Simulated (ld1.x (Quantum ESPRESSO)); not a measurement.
tellurium: TM pseudisation with BP86, scalar-relativistic reference atom.

ld1.x (Quantum ESPRESSO) 7.5 was run on this input:

```
&input
   title='Te', zed=52., rel=1, dft='BP', iswitch=3,
   config='[Kr] 4d10 5s2 5p4',
   nld=3, rlderiv=2.05, eminld=-5.0, emaxld=5.0, deld=0.02
 /
 &inputp
   pseudotype=2, tm=.true., lloc=0,
   nlcc=.true., rcore=0.75,
   file_pseudopw='Te.UPF', file_wfcaegen='ae.wfc', file_wfcncgen='nc.wfc', file_beta='beta', file_chi='chi'
 /
3
5P  2  1   4.00   0.00  1.65  1.65  0.0
4D  3  2  10.00   0.00  1.60  1.60  0.0
5S  1  0   2.00   0.00  1.90  1.90  0.0
 &test
   configts(1)='4d10 5s2 5p4'
 /
```

Command:

```bash
ld1.x < Te.in > Te.out
```

Resulting log (shortened: banner, matrices, multipoles, cross overlaps and the repeated all-electron block are left out):

```
Program LD1 v.7.5
     --------------------------- All-electron run ----------------------------

     Te
     scalar relativistic calculation

     atomic number is 52.00
     dft =BP   lsd =0 sic =0 latt =0  beta=0.20 tr2=1.0E-14
     Exchange-correlation= BP
                           (   1   1   1   1   0   0   0)
     mesh =1245 r(mesh) =  99.36066 a.u. xmin = -7.00 dx = 0.01250
     1 Ry =  13.60569312 eV, c = 137.03599908

     n l     nl                  e(Ry)          e(Ha)          e(eV)
     1 0     1S 1( 2.00)     -2325.1343     -1162.5672    -31635.0642
     2 0     2S 1( 2.00)      -356.5582      -178.2791     -4851.2216
     2 1     2P 1( 6.00)      -320.0802      -160.0401     -4354.9136
     3 0     3S 1( 2.00)       -70.9636       -35.4818      -965.5085
     3 1     3P 1( 6.00)       -59.1070       -29.5535      -804.1921
     4 0     4S 1( 2.00)       -12.0882        -6.0441      -164.4683
     4 1     4P 1( 6.00)        -8.4141        -4.2071      -114.4799
     3 2     3D 1(10.00)       -41.1791       -20.5896      -560.2709
     4 2     4D 1(10.00)        -3.0672        -1.5336       -41.7317
     5 0     5S 1( 2.00)        -1.1211        -0.5606       -15.2535
     5 1     5P 1( 4.00)        -0.4464        -0.2232        -6.0731

     final scf error:  9.8E-15 reached in  33 iterations

     Etot =  -13591.350246 Ry,   -6795.675123 Ha, -184919.740575 eV

     Ekin =   14240.563667 Ry,    7120.281834 Ha,  193752.739158 eV
     Encl =  -32875.440232 Ry,  -16437.720116 Ha, -447293.151082 eV
     Eh   =    5396.961345 Ry,    2698.480672 Ha,   73429.399857 eV
     Exc  =    -353.435026 Ry,    -176.717513 Ha,   -4808.728507 eV

     normalization and overlap integrals

     s(1S/1S) =  1.000000  <r> =   0.0278  <r2> =    0.0010  r(max) =   0.0178
     s(2S/2S) =  1.000000  <r> =   0.1198  <r2> =    0.0169  r(max) =   0.1014
     s(2P/2P) =  1.000000  <r> =   0.1047  <r2> =    0.0134  r(max) =   0.0810
     s(3S/3S) =  1.000000  <r> =   0.3221  <r2> =    0.1186  r(max) =   0.2934
     s(3P/3P) =  1.000000  <r> =   0.3202  <r2> =    0.1189  r(max) =   0.2861
     s(4S/4S) =  1.000000  <r> =   0.7645  <r2> =    0.6606  r(max) =   0.7038
     s(4P/4P) =  1.000000  <r> =   0.8210  <r2> =    0.7688  r(max) =   0.7399
     s(3D/3D) =  1.000000  <r> =   0.2968  <r2> =    0.1043  r(max) =   0.2372
     s(4D/4D) =  1.000000  <r> =   0.9722  <r2> =    1.1119  r(max) =   0.8076
     s(5S/5S) =  1.000000  <r> =   2.0833  <r2> =    4.9333  r(max) =   1.7972
     s(5P/5P) =  1.000000  <r> =   2.6659  <r2> =    8.2388  r(max) =   2.1679

     ------------------------ End of All-electron run ------------------------

     --------------------- Generating NC pseudopotential ---------------------

      Generating local pot.: lloc=0, matching radius rcloc =   1.9000

      Computing core charge for nlcc:

       r > 0.76 : true rho core
       r < 0.76 : rho core = a sin(br)/r    a=  24.40  b=   3.01

      Integrated core pseudo-charge :  10.51

      Wfc   5P  rcut= 1.647  Using Troullier-Martins method

      Wfc   4D  rcut= 1.606  Using Troullier-Martins method

     ------------------- End of pseudopotential generation -------------------

     Computing logarithmic derivative in   2.04936
     Computing logarithmic derivative in   2.04936
     Computing the partial wave expansion
       no projector for channel:   0
     R is outside the sphere for l=    1 j= 0.00
     R is outside the sphere for l=    2 j= 0.00

     ---------------------- Testing the pseudopotential ----------------------

     Te
     scalar relativistic calculation

     atomic number is 52.00   valence charge is 16.00
     dft =BP   lsd =0 sic =0 latt =0  beta=0.20 tr2=1.0E-14
     mesh =1245 r(mesh) =  99.36066 xmin = -7.00 dx = 0.01250

     n l     nl             e AE (Ry)        e PS (Ry)    De AE-PS (Ry)
     3 2     4D   1(10.00)       -3.06723       -3.06723        0.00001
     1 0     5S   1( 2.00)       -1.12111       -1.12112        0.00001
     2 1     5P   1( 4.00)       -0.44636       -0.44636       -0.00001

     eps = 7.9E-15  iter = 17

     Etot =  -13591.350246 Ry,   -6795.675123 Ha, -184919.740575 eV
     Etotps =  -212.050460 Ry,    -106.025230 Ha,   -2885.093492 eV

     Ekin =     125.031124 Ry,      62.515562 Ha,    1701.135108 eV
     Encl =    -284.210151 Ry,    -142.105076 Ha,   -3866.876098 eV
     Ehrt =     159.329082 Ry,      79.664541 Ha,    2167.782594 eV
     Ecxc =     -49.008835 Ry,     -24.504418 Ha,    -666.799176 eV
     (Ecc =     -21.637775 Ry,     -10.818888 Ha,    -294.396932 eV)
     Epseu=    -163.191680 Ry,     -81.595840 Ha,   -2220.335921 eV

     ---------------------- End of pseudopotential test ----------------------
```

Note: ghost state, extra bound levels that the all-electron valence spectrum of the same l lacks: p at -2238.3 eV. A true bound ghost makes a file unfit for plane-wave use.

Generation and configuration tests took about 3.9 s on one core of a shared server CPU.

Transferability test of the new file with ld1.x, input:

```
&input
   title='Te', zed=52., rel=1, dft='BP', iswitch=2,
   config='[Kr] 4d10 5s2 5p4'
 /
 &test
   file_pseudo='Te.UPF', nconf=8,
   configts(1)='4d10 5s2 5p4',
   configts(2)='4d10 5s2 5p3',
   configts(3)='4d10 5s2 5p2',
   configts(4)='4d10 5s2 5p1',
   configts(5)='4d9 5s2 5p5',
   configts(6)='4d9 5s2 5p4',
   configts(7)='4d10 5s2 5p4.3',
   configts(8)='4d10 5s1 5p5'
 /
```

```bash
ld1.x < Te.test.in > Te.test.out
```

Pseudopotential blocks of its output, shortened (energy terms left out):

```
     ---------------------- Testing the pseudopotential ----------------------

     n l     nl             e AE (Ry)        e PS (Ry)    De AE-PS (Ry)
     3 2     4D   1(10.00)       -3.06723       -3.06723        0.00001
     1 0     5S   1( 2.00)       -1.12111       -1.12112        0.00001
     2 1     5P   1( 4.00)       -0.44636       -0.44636       -0.00001

     eps = 5.6E-15  iter = 17

     Etot =  -13591.350246 Ry,   -6795.675123 Ha, -184919.740576 eV
     Etotps =  -212.050461 Ry,    -106.025230 Ha,   -2885.093496 eV

     ---------------------- End of pseudopotential test ----------------------

          ---------------------- Testing the pseudopotential ----------------------

     n l     nl             e AE (Ry)        e PS (Ry)    De AE-PS (Ry)
     3 2     4D   1(10.00)       -3.73063       -3.72790       -0.00273
     1 0     5S   1( 2.00)       -1.73491       -1.73442       -0.00049
     2 1     5P   1( 3.00)       -1.01595       -1.01563       -0.00032

     eps = 6.8E-15  iter = 15

     Etot =  -13590.625706 Ry,   -6795.312853 Ha, -184909.882702 eV
     Etotps =  -211.325885 Ry,    -105.662942 Ha,   -2875.235134 eV
     dEtot_ae =       0.724540 Ry
     dEtot_ps =       0.724576 Ry,   Delta E=      -0.000036 Ry

     ---------------------- End of pseudopotential test ----------------------

          ---------------------- Testing the pseudopotential ----------------------

     n l     nl             e AE (Ry)        e PS (Ry)    De AE-PS (Ry)
     3 2     4D   1(10.00)       -4.48888       -4.48252       -0.00635  !
     1 0     5S   1( 2.00)       -2.41858       -2.41751       -0.00107
     2 1     5P   1( 2.00)       -1.65188       -1.65122       -0.00066

     eps = 1.6E-15  iter = 15

     Etot =  -13589.296871 Ry,   -6794.648435 Ha, -184891.802979 eV
     Etotps =  -209.997205 Ry,    -104.998603 Ha,   -2857.157529 eV
     dEtot_ae =       2.053376 Ry
     dEtot_ps =       2.053256 Ry,   Delta E=       0.000120 Ry

     ---------------------- End of pseudopotential test ----------------------

          ---------------------- Testing the pseudopotential ----------------------

     n l     nl             e AE (Ry)        e PS (Ry)    De AE-PS (Ry)
     3 2     4D   1(10.00)       -5.32374       -5.31374       -0.01000  !
     1 0     5S   1( 2.00)       -3.15468       -3.15340       -0.00128
     2 1     5P   1( 1.00)       -2.33765       -2.33707       -0.00058

     eps = 2.1E-15  iter =  9

     Etot =  -13587.306194 Ry,   -6793.653097 Ha, -184864.718450 eV
     Etotps =  -208.006686 Ry,    -104.003343 Ha,   -2830.075142 eV
     dEtot_ae =       4.044052 Ry
     dEtot_ps =       4.043774 Ry,   Delta E=       0.000277 Ry

     ---------------------- End of pseudopotential test ----------------------

          ---------------------- Testing the pseudopotential ----------------------

     n l     nl             e AE (Ry)        e PS (Ry)    De AE-PS (Ry)
     3 2     4D   1( 9.00)       -3.52342       -3.56955        0.04613  !
     1 0     5S   1( 2.00)       -1.25566       -1.25075       -0.00491
     2 1     5P   1( 5.00)       -0.52347       -0.52121       -0.00226

     eps = 6.6E-15  iter = 19

     Etot =  -13588.540815 Ry,   -6794.270408 Ha, -184881.516322 eV
     Etotps =  -209.215589 Ry,    -104.607795 Ha,   -2846.523106 eV
     dEtot_ae =       2.809431 Ry
     dEtot_ps =       2.834871 Ry,   Delta E=      -0.025440 Ry

     ---------------------- End of pseudopotential test ----------------------

          ---------------------- Testing the pseudopotential ----------------------

     n l     nl             e AE (Ry)        e PS (Ry)    De AE-PS (Ry)
     3 2     4D   1( 9.00)       -4.21264       -4.25438        0.04174  !
     1 0     5S   1( 2.00)       -1.89539       -1.88882       -0.00657  !
     2 1     5P   1( 4.00)       -1.12215       -1.11862       -0.00353

     eps = 1.8E-15  iter = 14

     Etot =  -13587.724213 Ry,   -6793.862107 Ha, -184870.405885 eV
     Etotps =  -208.401681 Ry,    -104.200841 Ha,   -2835.449320 eV
     dEtot_ae =       3.626033 Ry
     dEtot_ps =       3.648780 Ry,   Delta E=      -0.022747 Ry

     ---------------------- End of pseudopotential test ----------------------

          ---------------------- Testing the pseudopotential ----------------------

     n l     nl             e AE (Ry)        e PS (Ry)    De AE-PS (Ry)
     3 2     4D   1(10.00)       -2.89135       -2.89191        0.00057
     1 0     5S   1( 2.00)       -0.95495       -0.95505        0.00010
     2 1     5P   1( 4.30)       -0.29231       -0.29235        0.00004

     eps = 5.1E-15  iter = 18

     Etot =  -13591.460791 Ry,   -6795.730395 Ha, -184921.244612 eV
     Etotps =  -212.161043 Ry,    -106.080522 Ha,   -2886.598048 eV
     dEtot_ae =      -0.110545 Ry
     dEtot_ps =      -0.110583 Ry,   Delta E=       0.000038 Ry

     ---------------------- End of pseudopotential test ----------------------

          ---------------------- Testing the pseudopotential ----------------------

     n l     nl             e AE (Ry)        e PS (Ry)    De AE-PS (Ry)
     3 2     4D   1(10.00)       -3.16581       -3.16327       -0.00255
     1 0     5S   1( 1.00)       -1.17641       -1.17629       -0.00011
     2 1     5P   1( 5.00)       -0.48650       -0.48631       -0.00018

     eps = 2.5E-15  iter = 15

     Etot =  -13590.667891 Ry,   -6795.333946 Ha, -184910.456667 eV
     Etotps =  -211.368009 Ry,    -105.684004 Ha,   -2875.808260 eV
     dEtot_ae =       0.682355 Ry
     dEtot_ps =       0.682452 Ry,   Delta E=      -0.000098 Ry

     ---------------------- End of pseudopotential test ----------------------
```
